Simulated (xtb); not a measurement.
Ga(F)2(OMe) (CH₃F₂GaO), SMILES C[O][Ga]([F])[F]. All values are semi-empirical tight-binding results from xtb (GFN2-xTB unless named), good for trends rather than for accurate numbers. The structure is a stationary point at GFN2-xTB. The structure was generated by enumeration; whether it is a known compound was not checked. One conformer was computed; it need not be the lowest.

For metal compounds this method's bond lengths and energies can be far off.

Computed properties:
```yaml
point_group_as_xtb_finds_it: Cs
orbital_gap: 3.02 eV
zero_point_energy: 26.4 kcal/mol
G − E(el) at 298.15 K (modified RRHO): 5.5 kcal/mol
```
